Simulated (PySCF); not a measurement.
Order these species by their calculated properties.

All species are isolated and taken at one optimised geometry, non-relativistic unless stated; the electronic structure was computed with PySCF and density fitting.

The conformers computed, where there is a choice (atom-mapped SMILES and torsion angles):
- `[CH3:1][S:2][c:3]1[cH:4][s:5][c:6]([CH3:7])[p:8]1`: C1–S2–C3–C4 180°
- `[CH3:1][O:2][c:3]1[n:4][n:5][c:6]([CH:7]=[O:8])[s:9]1`: C1–O2–C3–N4 0°, N5–C6–C7–O8 180°
- `[NH2:1][c:2]1[cH:3][n:4][cH:5][c:6]([F:7])[cH:8]1`: H–N1–C2–C3 -165°, H–N1–C2–C3 -18°
- `[CH3:1][N:2]([CH3:3])[SiH:4]1[NH:5][SiH2:6][NH:7]1`: C1–N2–Si4–N5 -36°
- `[CH3:1][C@@:2]1([CH2:3][F:4])[CH:5]=[CH:6][CH+:7][CH2:8]1`: C1–C2–C3–F4 -67°
- `[CH3:1][O:2][C:3](=[O:4])[c:5]1[cH:6][n:7][n:8][s:9]1`: C1–O2–C3–O4 1°, O2–C3–C5–C6 -179°

The conformers of `C[C@H]1C[CH+]C=C(F)C1` aren't listed.

(1) Rank by dipole moment, highest first (CAM-B3LYP/def2-SVPD at GFN2-xTB geometries).
A. `CN(C)[SiH]1N[SiH2]N1`
B. `[H]/N=C\C`
C. `CSc1csc(C)p1`
D. `COc1nnc(C=O)s1`
E. `Nc1cncc(F)c1`

(2) Rank by lowest triplet excitation (Tamm–Dancoff), lowest first (TDA CAM-B3LYP/def2-SVPD at GFN2-xTB geometries).
A. `C[C@@]1(CF)C=C[CH+]C1`
B. `COC1=NN=C(C=O)S1`
C. `Nc1cncc(F)c1`
D. `[H]/N=C\C`
E. `C[C@H]1C[CH+]C=C(F)C1`
F. `CN(C)[SiH]1N[SiH2]N1`

(3) Rank by electronic spatial extent ⟨r²⟩ about the centre of nuclear charge, lowest first (CAM-B3LYP/def2-SVPD at GFN2-xTB geometries).
A. `CN(C)[SiH]1N[SiH2]N1`
B. `C[C@@]1(CF)C=C[CH+]C1`
C. `COC(=O)C1=CN=NS1`
D. `[H]/N=C\C`
E. `Nc1cncc(F)c1`
F. `CSC1=CSC(C)=P1`
G. `COC1=NN=C(C=O)S1`

(4) By how much do the two ends of that ranking differ?

(5) Rank by HOMO energy, highest first (CAM-B3LYP/def2-SVPD at GFN2-xTB geometries).
A. `C[C@@]1(CF)C=C[CH+]C1`
B. `C[C@H]1C[CH+]C=C(F)C1`
C. `N1[SiH](N[SiH2]1)N(C)C`
D. `[H]/N=C\C`
E. `COC(=O)c1cnns1`

(6) Give the two extremes of that set in hartree.

(7) Rank by smallest rotational constant, lowest first (GFN2-xTB).
A. `C[C@@]1(CF)C=C[CH+]C1`
B. `[H]/N=C\C`
C. `CSC1=CSC(C)=P1`
D. `COC(=O)C1=CN=NS1`
E. `Nc1cncc(F)c1`

(8) Give the two extremes of that set in cm⁻¹.

(9) Rank by HOMO–LUMO gap, lowest first (CAM-B3LYP/def2-SVPD at GFN2-xTB geometries).
A. `[H]/N=C\C`
B. `CSc1csc(C)p1`
C. `CN(C)[SiH]1N[SiH2]N1`
D. `[C@]1(C=C[CH+]C1)(C)CF`
E. `Nc1cncc(F)c1`
F. `COC1=NN=C(C=O)S1`

(10) Give the two extremes of that set in kcal/mol.

Answers

(1) E (3.82 D), D (3.64 D), B (2.50 D), C (1.08 D), A (0.57 D).

(2) E (2.84 eV), A (2.97 eV), B (3.29 eV), C (3.71 eV), D (4.51 eV), F (5.51 eV).

(3) D (179 bohr²), E (885 bohr²), B (896 bohr²), A (1257 bohr²), C (1401 bohr²), G (1485 bohr²), F (1740 bohr²).

(4) By 1561 bohr², between `CSc1csc(C)p1` and `[H]/N=C\C`.

(5) C (-7.75 eV), D (-8.85 eV), E (-9.11 eV), B (-14.95 eV), A (-15.22 eV).

(6) `C[C@@]1(CF)C=C[CH+]C1`: -0.560 Eh; `CN(C)[SiH]1N[SiH2]N1`: -0.285 Eh.

(7) C (0.631 GHz), D (0.767 GHz), E (1.243 GHz), A (1.477 GHz), B (8.764 GHz).

(8) `CSc1csc(C)p1`: 0.0210 cm⁻¹; `[H]/N=C\C`: 0.2923 cm⁻¹.

(9) B (6.86 eV), D (7.54 eV), F (7.67 eV), E (7.96 eV), C (8.69 eV), A (10.07 eV).

(10) `CSc1csc(C)p1`: 158 kcal/mol; `[H]/N=C\C`: 232 kcal/mol.

Timing: 8 timed runs behind this (TDDFT CAM-B3LYP/def2-SVPD; inputs of 8 to 18 atoms) needed 3.9 s to 2.3 min of wall time each (median 1.8 min), on one thread of Arm Neoverse N1 (where recorded). Some hosts were shared, so the times are rough.
